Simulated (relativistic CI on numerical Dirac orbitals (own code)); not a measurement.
## Sensitivity of the levels of Rn XIII to α and to the nuclear radius

Computed by Dirac-Coulomb-Breit CI, KLI orbitals optimised for each configuration, derivatives by finite differences, unscaled Slater integrals, QED left out (own radial code, finite nucleus).

Configurations in the expansion (outside the closed core [Kr] 4d10 4f14): 5s²5p⁶5d⁶, 5s²5p⁶5d⁵5f, 5s²5p⁶5d⁵6s, 5s²5p⁶5d⁴6s², 5s²5p⁴5d⁸, 5s5p⁶5d⁷, 5p⁶5d⁸, 5s5p⁶5d⁵6s². Levels of other configurations are missing.

With x = (α/α₀)² − 1 an excitation energy changes as ω = ω₀ + qx; K = 2q/ω₀ is the relative enhancement. Terms are leading LS components, so labels can repeat. The field-shift factor is F = δν/δ⟨r²⟩ for the transition from the lowest level.

Lowest level 5s²5p⁶5d⁶ ⁵D4.

```csv
Level,ω₀ (cm⁻¹),q (cm⁻¹),K,F (GHz/fm²)
5s²5p⁶5d⁶ ³P2,9588.3,-407.2,-0.0849,-0.364
5s²5p⁶5d⁶ ³P0,26135.1,11360,0.869,2.05
5s²5p⁶5d⁶ ⁵D3,30602.4,39040,2.55,3.78
5s²5p⁶5d⁶ ⁵D1,36193.2,39410,2.18,3.91
5s²5p⁶5d⁶ ⁵D4,39467.2,30210,1.53,3.42
5s²5p⁶5d⁶ ³G5,51735.5,33860,1.31,3.74
5s²5p⁶5d⁶ ³H6,53258.7,34560,1.3,3.48
5s²5p⁶5d⁶ ³F2,57376.9,36040,1.26,3.12
5s²5p⁶5d⁶ ³F3,59197.7,36940,1.25,4.59
5s²5p⁶5d⁶ ⁵D2,68775.4,61800,1.8,6.27
5s²5p⁶5d⁶ ³D1,75064.2,41360,1.1,5.8
5s²5p⁶5d⁶ ³P0,75884.0,35740,0.942,4.12
5s²5p⁶5d⁶ ³G4,76401.4,43480,1.14,5.19
```

At this charge energies of transitions that change n are usually good to better than 1 %, and those within a shell (Δn = 0) to a few per cent. Terms inside the open d or f shell come out 10 to 20 % too wide with unscaled integrals. Levels and lines within the n = 5 or 6 shells can be off by up to 10 % or somewhat more, and those that change n by about 2 %, since core polarisation is missing.
